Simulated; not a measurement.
Species: a nucleus of charge 83.7 with 82 electrons. Configuration: [Hg] 6p2. Method: scalar-relativistic Kohn-Sham, SCAN, spin-unpolarised, spherical densities, finite nucleus; meta-GGA in the generalised Kohn-Sham scheme; Fermi nuclear charge, rms radius 5.5211 fm; computed with a radial shooting solver on a logarithmic mesh with Libxc functionals.

Normalised radial functions P(r) = r R(r), r in bohr:

| r | 5d | 6s | 6p |
|---|---|---|---|
| 0.001277 | 0.0000 | 0.0464 | 0.0016 |
| 0.002014 | 0.0001 | 0.0617 | 0.0034 |
| 0.003178 | 0.0003 | 0.0781 | 0.0071 |
| 0.004974 | 0.0009 | 0.0905 | 0.0143 |
| 0.007848 | 0.0031 | 0.0893 | 0.0283 |
| 0.01238 | 0.0101 | 0.0582 | 0.0523 |
| 0.01938 | 0.0301 | -0.0138 | 0.0851 |
| 0.03058 | 0.0829 | -0.1089 | 0.1108 |
| 0.04824 | 0.1925 | -0.1333 | 0.0826 |
| 0.07551 | 0.3332 | 0.0164 | -0.0379 |
| 0.1191 | 0.3301 | 0.1986 | -0.1547 |
| 0.188 | -0.0669 | -0.0001 | -0.0165 |
| 0.2942 | -0.5245 | -0.2843 | 0.2200 |
| 0.4642 | -0.1641 | 0.1335 | -0.0176 |
| 0.7324 | 0.7763 | 0.3929 | -0.3514 |
| 1.146 | 1.0014 | -0.3377 | 0.0413 |
| 1.809 | 0.5072 | -0.8351 | 0.6483 |
| 2.853 | 0.1092 | -0.4641 | 0.6247 |
| 4.466 | 0.0083 | -0.0877 | 0.2223 |
| 7.046 | 0.0001 | -0.0033 | 0.0225 |

5d: eigenvalue -47.113 eV, 2 radial nodes at r = 0.178, 0.504 bohr, <r> = 1.19 bohr, 90 % of the charge inside 1.78 bohr. 6s: eigenvalue -30.618 eV, 5 radial nodes at r = 0.0181, 0.0730, 0.188, 0.422, 0.965 bohr, <r> = 2.02 bohr, 90 % of the charge inside 2.91 bohr. 6p: eigenvalue -18.242 eV, 4 radial nodes at r = 0.0674, 0.193, 0.456, 1.11 bohr, <r> = 2.55 bohr, 90 % of the charge inside 3.70 bohr.

Time and hardware: the calculation behind this took 0.13 s on one thread (processor not recorded).
